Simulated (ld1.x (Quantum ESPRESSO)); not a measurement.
# PBE TM dataset for helium (He), non-relativistic all-electron reference.

The input file (ld1.x (Quantum ESPRESSO) 7.5):

```
&input
   title='He', zed=2., rel=0, dft='PBE', iswitch=3,
   config='[He] 2p-2',
   nld=2, rlderiv=0.45, eminld=-3.0, emaxld=5.0, deld=0.02
 /
 &inputp
   pseudotype=2, tm=.true., lloc=1,
   nlcc=.false.,
   file_pseudopw='He.UPF', file_wfcaegen='ae.wfc', file_wfcncgen='nc.wfc', file_beta='beta', file_chi='chi'
 /
2
1S  1  0   2.00   0.00  0.40  0.40  0.0
2P  2  1  -2.00   0.30  0.30  0.30  0.0
 &test
   configts(1)='1s2'
 /
```

Command:

```bash
ld1.x < He.in > He.out
```

Output (shortened: banner, matrices, multipoles, cross overlaps and the repeated all-electron block are left out):

```
Program LD1 v.7.5
     --------------------------- All-electron run ----------------------------

     He

     atomic number is  2.00
     dft =PBE   lsd =0 sic =0 latt =0  beta=0.20 tr2=1.0E-14
     Exchange-correlation= PBE
                           (   1   4   3   4   0   0   0)
     mesh = 985 r(mesh) = 100.16840 a.u. xmin = -7.00 dx = 0.01250
     1 Ry =  13.60569312 eV

     n l     nl                  e(Ry)          e(Ha)          e(eV)
     1 0     1S 1( 2.00)        -1.1586        -0.5793       -15.7634

     final scf error:  8.4E-15 reached in  20 iterations

     Etot =      -5.785947 Ry,      -2.892973 Ha,     -78.721819 eV

     Ekin =       5.711878 Ry,       2.855939 Ha,      77.714059 eV
     Encl =     -13.458884 Ry,      -6.729442 Ha,    -183.117443 eV
     Eh   =       4.053452 Ry,       2.026726 Ha,      55.150019 eV
     Exc  =      -2.092393 Ry,      -1.046196 Ha,     -28.468453 eV

     normalization and overlap integrals

     s(1S/1S) =  1.000000  <r> =   0.9459  <r2> =    1.2546  r(max) =   0.5595

     ------------------------ End of All-electron run ------------------------

     --------------------- Generating NC pseudopotential ---------------------

      Generating local pot.: lloc=1, matching radius rcloc =   0.3000

      Wfc   1S  rcut= 0.399  Using Troullier-Martins method

     ------------------- End of pseudopotential generation -------------------

     Computing logarithmic derivative in   0.44961
     Computing logarithmic derivative in   0.44961
     Computing the partial wave expansion
     R is outside the sphere for l=    0 j= 0.00
       no projector for channel:   1

     ---------------------- Testing the pseudopotential ----------------------

     He

     atomic number is  2.00   valence charge is  2.00
     dft =PBE   lsd =0 sic =0 latt =0  beta=0.20 tr2=1.0E-14
     mesh = 985 r(mesh) = 100.16840 xmin = -7.00 dx = 0.01250

     n l     nl             e AE (Ry)        e PS (Ry)    De AE-PS (Ry)
     1 0     1S   1( 2.00)       -1.15859       -1.15859       -0.00000

     eps = 8.9E-15  iter =  4

     Etot =      -5.785947 Ry,      -2.892973 Ha,     -78.721819 eV
     Etotps =    -5.785173 Ry,      -2.892587 Ha,     -78.711289 eV

     Ekin =       5.653655 Ry,       2.826828 Ha,      76.921898 eV
     Encl =     -13.132307 Ry,      -6.566154 Ha,    -178.674141 eV
     Ehrt =       4.052660 Ry,       2.026330 Ha,      55.139253 eV
     Ecxc =      -2.091090 Ry,      -1.045545 Ha,     -28.450724 eV
     Epseu=      -0.268092 Ry,      -0.134046 Ha,      -3.647575 eV

     ---------------------- End of pseudopotential test ----------------------
```

Generation and configuration tests took about 2 s on one core of a shared server CPU.
